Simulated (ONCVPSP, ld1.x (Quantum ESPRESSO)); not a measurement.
Pseudopotentials across the periodic table

Generated with ld1.x 7.5 (TM, RRKJ, ultrasoft, PAW), atompaw 4.2 or ONCVPSP 4.0.1. The cutoff is in Ry: for ld1.x and atompaw files where the sum of valence levels is converged to 10 mRy in a Bessel basis, for ONCV files where the hardest occupied wave has 1 mHa per electron of residual kinetic energy. The error is the largest all-electron minus pseudo excitation energy over each file’s own four to seven test configurations (ionisations up to +4, promotions, holes and added fractions of an electron), all of which were solved. The labels leave out finer settings (local radius, basis sizes, second energies), which also bear on the numbers. Spin-polarised tests are not counted. The rows are a selection from randomly drawn settings: files with unsolved tests, undetermined cutoffs or missed reference levels are left out.

A true bound ghost makes a file unfit for plane-wave use even where its test errors are small: the radial tests pick states by their node count and pass the ghost by.

| element | potential | cutoff (Ry) | largest error (meV) | bound ghosts |
| --- | --- | --- | --- | --- |
| He | ultrasoft, LDA (PZ), scalar-relativistic, rc 0.85/0.90 (sp), local smoothed, core correction no, reference 1s2 | 50 | +12 | none |
| C | ONCV, PBE, scalar-relativistic, rc 1.25/2.46 (sp), local s, core correction yes, reference 2s2 2p2, qcut 4.2/5.3, projectors 0/3 | 147 | +1355 | none |
| Pd | ONCV, PBEsol, scalar-relativistic, rc 1.30/1.20/2.10 (spd), local smoothed, core correction no, reference 4s2 4p6 4d8.5, qcut 6.9/5.6/6.8, projectors 2/1/3 | 63 | +9.1 | none |
| Tm | ONCV, PBE, scalar-relativistic, rc 1.95/2.35/2.25 (spd), local smoothed, core correction no, reference 5s2 5p6 5d1 6s1.5, qcut 7.3/4.9/4.6, projectors 2/2/1 | 33 | +22 | none |
| Re | TM, PBE, scalar-relativistic, rc 2.40/3.60/1.45 (spd), local p, core correction no, reference 5d5 6s2 6p0 | 35 | -88 | none |
| Ac | ONCV, PBE, scalar-relativistic, rc 2.50/3.40/4.00/4.05 (spdf), local smoothed, core correction yes, reference 6s2 6p6 6d1 7s1.75 7p0.25, qcut 5/4/3.2/2.5, projectors 2/2/1/2 | 17 | -12 | none |

Q: Fill in the row for Re: ONCV, revPBE, scalar-relativistic, rc 1.55/1.55/2.70 (spd), local smoothed, core correction no, reference 5s2 5p6 5d5 6s1 6p1, qcut 8.3/9.8/6.8, projectors 2/2/2.

A: cutoff 61 Ry, largest error -3.2 meV, bound ghosts: none.

Q: Fill in the row for Rb: TM, PBE, scalar-relativistic, rc 3.16/4.05/3.95 (spd), local smoothed, core correction yes, reference 5s1 5p0.

A: cutoff 6 Ry, largest error -4.1 meV, bound ghosts: s.

Q: Fill in the row for Cu: ONCV, PBE, scalar-relativistic, rc 1.05/1.05/1.10/0.85 (spdf), local f, core correction yes, reference 3s2 3p6 3d10 4p1, qcut 10.1/13.3/11.2/11.7, projectors 2/2/2/0.

A: cutoff 134 Ry, largest error +0.6 meV, bound ghosts: none.

Timing: 9 timed runs behind this needed 1.4 to 10 s of wall time each (median 4 s), on one thread (processor not recorded).
